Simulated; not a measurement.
Calculated with an electronic-structure code (gas phase, PBE0-D4/def2-TZVP geometries, no zero-point term in ΔE). CBS: MP2 limit from def2 TZ/QZ plus the TZ coupled-cluster correction, frozen cores. This one scheme is used for every species. Functionals use def2-TZVPP. Each species was taken in one conformer, which may not be the lowest.

Consider the silylene loss: `BCB(N)[SiH3]` → `BCBN` + `[SiH2]`.

| level | ΔE (eV) |
| --- | --- |
| B97M-V | 2.26 |
| PBE-QIDH | 2.44 |

Problem. What does CCSD(T)/CBS give? (Best estimate.)

Solution. Computed: +2.27 eV. The listed levels differ from it by -0.01, 0.17 eV.

Largest T1 diagnostic among the species: 0.014.

From PBE to PBE0 (25 % exact exchange), in def2-TZVPP and without D4, ΔE moves by +0.05 eV. In def2-TZVPP, CCSD(T) changes the Hartree–Fock value by +0.28 eV (the triples alone add +0.07 eV) and MP2 changes it by +0.44 eV.

CCSD(T)/CBS has its own doubt, a few kJ/mol and more with outer-core shells, so smaller differences from it don't rank the levels.

Wall times of runs on species here: PBE0-D4/def2-TZVP vibrational analysis (3 runs), 0.9 s to 2.4 min each. They ran on 2 to 4 threads of Arm Neoverse V1 or Intel Xeon Platinum 8581C (where recorded). Some shared hosts; development build.
